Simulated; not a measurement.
The seaborgium ion Sg+, configuration [Rn] 5f14 6d3 7s2 (the NIST ground configuration).

All-electron calculation, Dirac Kohn-Sham, PBE, spin-unpolarised, spherical densities, point nucleus; open shells are shared between the two j in proportion to 2j + 1. Program: a radial shooting solver on a logarithmic mesh with Libxc functionals.

Energy parts (eV):
part                       energy
total                 -1110985.00
kinetic                1519837.65
electron-nucleus      -3015841.10
Hartree                 402163.16
exchange-correlation    -17144.71

Orbitals (lengths in bohr, moments of r in powers of bohr; <r^-3> diverges for s and p1/2; r(max) is where P^2 peaks):
orbital,occ.,eigenvalue (eV),<r^4>,<r^2>,<r^-3>,r(max),small-component weight
1s1/2,2,-165949.6,8.679e-08,0.0001687,-,0.006024,1.81e-01
2s1/2,2,-32844.75,0.00001085,0.002426,-,0.03827,4.39e-02
2p1/2,2,-31770.37,5.907e-06,0.001610,-,0.02593,4.41e-02
2p3/2,4,-23773.91,0.00001510,0.002764,59880,0.03693,3.45e-02
3s1/2,2,-8657.226,0.0003885,0.01591,-,0.1094,1.53e-02
3p1/2,2,-8177.530,0.0003211,0.01408,-,0.1004,1.53e-02
3p3/2,4,-6267.651,0.0006324,0.02008,15840,0.1218,1.25e-02
3d3/2,4,-5569.502,0.0003854,0.01479,2858,0.09255,1.24e-02
3d5/2,6,-5222.791,0.0004608,0.01634,1994,0.09794,1.17e-02
4s1/2,2,-2394.094,0.007416,0.07199,-,0.2425,5.86e-03
4p1/2,2,-2171.122,0.007309,0.07066,-,0.2376,5.75e-03
4p3/2,4,-1639.279,0.01318,0.09545,4516,0.2774,4.66e-03
4d3/2,4,-1305.601,0.01280,0.09165,788.1,0.2636,4.44e-03
4d5/2,6,-1215.341,0.01483,0.09891,531.7,0.2742,4.20e-03
4f5/2,6,-776.0540,0.01285,0.08679,141.6,0.2262,3.85e-03
4f7/2,8,-750.1562,0.01378,0.09004,129.7,0.2307,3.76e-03
5s1/2,2,-587.1928,0.1139,0.2860,-,0.4877,2.13e-03
5p1/2,2,-492.5329,0.1286,0.3016,-,0.4956,2.01e-03
5p3/2,4,-347.6198,0.2345,0.4069,1221,0.5727,1.58e-03
5d3/2,4,-213.6570,0.3353,0.4753,187.5,0.5986,1.35e-03
5d5/2,6,-192.6961,0.3958,0.5158,123.7,0.6215,1.26e-03
6s1/2,2,-99.6551,2.416,1.302,-,0.9983,5.59e-04
6p1/2,2,-69.2447,3.593,1.564,-,1.067,4.65e-04
6p3/2,4,-43.9558,8.112,2.328,196.3,1.276,3.12e-04
5f5/2,6,-40.3728,1.374,0.8615,21.14,0.6979,8.01e-04
5f7/2,8,-36.6744,1.562,0.9126,18.83,0.7124,7.64e-04
7s1/2,2,-14.2529,113.6,8.716,-,2.444,8.06e-05
6d3/2,1.2,-12.7902,44.66,5.031,15.01,1.648,1.44e-04
6d5/2,1.8,-11.1983,60.22,5.817,9.058,1.756,1.24e-04

The highest occupied level is 6d5/2 at -11.198 eV. For comparison, the ionisation energy in NIST's Atomic Spectra Database is 17.1 eV (semi-empirical). In exact Kohn-Sham theory the highest level is minus the ionisation energy, but local and semilocal functionals leave it too shallow, through self-interaction and a potential that decays too fast; potentials with the right tail come closer.

Beside tabulated values, note that spin-unpolarised runs miss the spin-polarisation part of the exchange energy of open shells.

The calculation behind this took 0.31 s (wall time) on one thread (processor not recorded).
